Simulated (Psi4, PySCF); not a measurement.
PySCF was given this input:
```python
from pyscf import gto, scf, cc

mol = gto.Mole()
mol.atom = '''
    C    -1.444879   -0.187095   -0.023991
    N    -0.227818   -0.422264   -0.760120
    C     0.865417    0.001236   -0.199836
    O     1.084768    0.587142    0.878772
    H    -2.132934    0.436778   -0.616608
    H    -1.958683   -1.141530    0.172275
    H    -1.269454    0.314972    0.939967
    H     1.754431   -0.236350   -0.862011
'''
mol.basis = 'sto-3g'
mol.charge = -1
mol.spin = 0
mol.verbose = 4
mol.build()

mf = scf.RHF(mol)
mf.kernel()

mycc = cc.CCSD(mf, frozen=4)
mycc.kernel()
et = mycc.ccsd_t()
print('E(CCSD(T)) = %.10f' % (mycc.e_tot + et))
```

### Question
Convert this to an input for Psi4.

### Answer
This is not unique; one that fits is 
```
memory 2 GB

molecule {
-1 1
C    -1.44487936   -0.18709527   -0.02399125
N    -0.22781840   -0.42226441   -0.76011972
C     0.86541682    0.00123629   -0.19983620
O     1.08476800    0.58714188    0.87877239
H    -2.13293405    0.43677800   -0.61660762
H    -1.95868284   -1.14153000    0.17227513
H    -1.26945368    0.31497233    0.93996707
H     1.75443052   -0.23635047   -0.86201101
}

set {
  basis sto-3g
  freeze_core true
  mp2_type conv
  scf_type pk
  puream true
  d_convergence 1e-8
}

energy('ccsd(t)')
print_variables()
```

Both were run: PySCF gave -204.758478 Eh and Psi4 -204.758478 Eh, 0.000 mEh apart.
